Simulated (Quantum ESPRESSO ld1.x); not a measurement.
The numbers below are computed, except where a source is named.
Species: Be IV. Configuration: 2s1 (not the ground configuration). Level of theory: non-relativistic Kohn-Sham, PBE, spin-unpolarised, spherical densities, point nucleus; without spin polarisation the odd electron is poorly described (ld1.x of Quantum ESPRESSO 7.5).

Unscreened Slater integrals over Kohn-Sham orbitals (eV). Empty in this configuration: 1s.

integral,value
"F0(2s,2s)",16.401
"F0(2s,1s)",22.855
"G0(2s,1s)",2.3370
"F0(1s,1s)",69.819

Cost: the run behind this needed 0.62 s of wall time on one thread (processor not recorded).
